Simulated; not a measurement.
Cf I, configuration [Rn] 5f10 7s1 7p1 (not the ground configuration).

Calculated with a radial shooting solver on a logarithmic mesh with Libxc functionals: Dirac Kohn-Sham, BLYP, spin-unpolarised, spherical densities, point nucleus; open shells are shared between the two j in proportion to 2j + 1.

Energy parts (eV):
| part | energy |
|---|---|
| total | -900982.21 |
| kinetic | 1151036.83 |
| electron-nucleus | -2369959.28 |
| Hartree | 332667.42 |
| exchange-correlation | -14727.18 |

Orbitals (lengths in bohr, moments of r in powers of bohr):
orbital      occ.  eigenvalue (eV)      <r>
1s1/2           2        -135465.9  0.01237
2s1/2           2        -25925.18  0.05106
2p1/2           2        -25035.81  0.04098
2p3/2           4        -19761.23  0.05208
3s1/2           2        -6673.526   0.1334
3p1/2           2        -6271.690   0.1249
3p3/2           4        -5036.033   0.1448
3d3/2           4        -4420.906   0.1244
3d5/2           6        -4180.268   0.1301
4s1/2           2        -1761.445   0.2884
4p1/2           2        -1577.564   0.2858
4p3/2           4        -1245.232   0.3240
4d3/2           4        -959.2919   0.3183
4d5/2           6        -899.7627   0.3293
4f5/2           6        -522.9981   0.3132
4f7/2           8        -506.6844   0.3185
5s1/2           2        -401.9641   0.5893
5p1/2           2        -327.3558   0.6087
5p3/2           4        -242.8006   0.6895
5d3/2           4        -134.7923   0.7580
5d5/2           6        -122.2541   0.7860
5f5/2     4.28571          -6.3462    1.179
5f7/2     5.71429          -4.7314    1.231
6s1/2           2         -57.5434    1.304
6p1/2           2         -35.7103    1.460
6p3/2           4         -22.7784    1.742
7s1/2           1          -5.0155    3.776
7p1/2    0.333333          -2.0363    5.139
7p3/2    0.666667          -1.3457    6.286

The highest occupied level is 7p3/2 at -1.346 eV. The density falls to 0.001 e/bohr^3 at r = 5.17 bohr. Summed over all electrons, <r^2> = 112.3 bohr^2, which gives a Langevin (diamagnetic) susceptibility term of -88.9 x 10^-6 cm^3/mol.

Time and hardware: the run behind this took 0.23 s on one thread (processor not recorded).
